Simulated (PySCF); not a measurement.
# Core levels of [(F)3Sn]2O

Bonds: Sn1-F2 1.913 Å, Sn1-F3 1.903 Å, Sn1-F4 1.903 Å, Sn1-O5 1.946 Å, O5-Sn6 1.950 Å, Sn6-F7 1.905 Å, Sn6-F8 1.907 Å, Sn6-F9 1.903 Å.

Method: core levels at PBE0/pcSseg-1 (x2c-TZVPall-2c with s functions decontracted on Sn), no solvent, finite nuclei, structure from PBE0-D3(BJ)/def2-SVP; PySCF 2.14 with density-fitted X2C routines.

Spinor energies are not binding energies: they lack relaxation and carry the functional's self-interaction error, while the splittings of deep shells compare well with spectra.

Problem. List the spinor energies −ε of Sn1 between 25 eV and 9 keV with their spin–orbit splittings (two-component X2C with spin–orbit coupling (screened-nuclear two-electron part)).

Solution. 
```csv
shell,−ε (eV),splitting (eV)
2s,4412.3,
2p1/2,4118.5,230.18
2p3/2,3888.3,
3s,864.0,
3p1/2,744.5,42.48
3p3/2,702.0,
3d3/2,491.2,8.61
3d5/2,482.6,
4s,143.61,
4p1/2,103.40,7.65
4p3/2,95.74,
4d3/2,32.43,1.06
4d5/2,31.37,
```

Run time: the PySCF run behind this (9 atoms in its input) took 13 min of wall time on one thread of Arm Neoverse V2, with a peak memory of 2.1 GiB. The host was shared with other jobs, which can slow a run.
